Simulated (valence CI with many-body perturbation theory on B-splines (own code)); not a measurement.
# Which ion has this spectrum?

A relativistic CI+MBPT calculation for an atom or ion with 71 electrons gives these levels (cm⁻¹):

| J | Parity | E | g |
| --- | --- | --- | --- |
| 3/2 | even | 0 | 0.73 |
| 5/2 | even | 137125 | 1.06 |
| 3/2 | even | 148801 | 1.18 |
| 7/2 | even | 159420 | 1.04 |
| 9/2 | even | 160097 | 1.04 |
| 1/2 | even | 160192 | 1.82 |
| 5/2 | even | 207513 | 1.24 |
| 7/2 | even | 293574 | 1.13 |
| 9/2 | even | 304323 | 1.14 |
| 3/2 | even | 312586 | 1.12 |
| 1/2 | even | 318660 | 1.51 |
| 5/2 | even | 320700 | 1.31 |
| 11/2 | even | 324578 | 1.09 |
| 5/2 | even | 339886 | 1.09 |

The energies are calculated, and their last digits are not significant.

Q: Which is it?
A. Fm29+
B. Md30+
C. Bk26+
D. No31+

A: A. Fm29+, ground level (5d3/2^3) J=3/2.

Cost: the run behind this took 45 s of wall time on one thread of Intel Xeon at 2.3 GHz. The host was shared with other jobs.
